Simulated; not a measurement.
```yaml
crystal:
  periodic: [false, false, false]
  atoms:
    - {symbol: Zr, position_ang: [0.695527, 0.003031, 0.002106]}
    - {symbol: C, position_ang: [-1.344413, 0.198357, 1.478012]}
    - {symbol: C, position_ang: [-0.432587, 1.195203, 1.924409]}
    - {symbol: C, position_ang: [0.696892, 0.532100, 2.500050]}
    - {symbol: C, position_ang: [0.486272, -0.866357, 2.396635]}
    - {symbol: C, position_ang: [-0.764908, -1.080386, 1.741373]}
    - {symbol: H, position_ang: [-2.322262, 0.379737, 1.016686]}
    - {symbol: H, position_ang: [-0.567417, 2.281003, 1.843476]}
    - {symbol: H, position_ang: [1.587485, 1.022141, 2.909919]}
    - {symbol: H, position_ang: [1.185884, -1.647750, 2.713193]}
    - {symbol: H, position_ang: [-1.210897, -2.055960, 1.509076]}
    - {symbol: C, position_ang: [-1.181886, -0.631424, -1.548312]}
    - {symbol: C, position_ang: [-0.009513, -1.179112, -2.135849]}
    - {symbol: C, position_ang: [0.830943, -0.098198, -2.538442]}
    - {symbol: C, position_ang: [0.162833, 1.119437, -2.225737]}
    - {symbol: C, position_ang: [-1.072345, 0.797651, -1.596817]}
    - {symbol: H, position_ang: [-2.027682, -1.202647, -1.146294]}
    - {symbol: H, position_ang: [0.228125, -2.245044, -2.228861]}
    - {symbol: H, position_ang: [1.828121, -0.190261, -2.985421]}
    - {symbol: H, position_ang: [0.554824, 2.128552, -2.394896]}
    - {symbol: H, position_ang: [-1.819269, 1.518479, -1.241859]}
    - {symbol: Cl, position_ang: [2.238206, 1.873542, 0.021790]}
    - {symbol: Cl, position_ang: [2.258064, -1.852074, -0.014224]}
basis:
  gaussian: {orbitals: def2-TZVP}
magnetization: {spin_polarized: true, initial_magnetization: 2}
hamiltonian: {xc: pbe0, dispersion: d4}
scf: {omitted_lower_state_checks: [starts]}
output: {orbitals: {seedname: orbitals}}
```

```sh
$ dft run in.yaml --threads 4 --pin off --events-out ev --progress --plain --max-ram 6963MiB
```

Does this run fit into the memory that it is given?

No. It has 484 basis functions, and the program plans for 8 GiB where 7 GiB are given.

Cost: the PBE0-D4/def2-TZVP single point behind this (23 atoms in its input) lasted 11 s of wall time on 4 threads of Arm Neoverse V2. The host was shared, and the program was a development build.
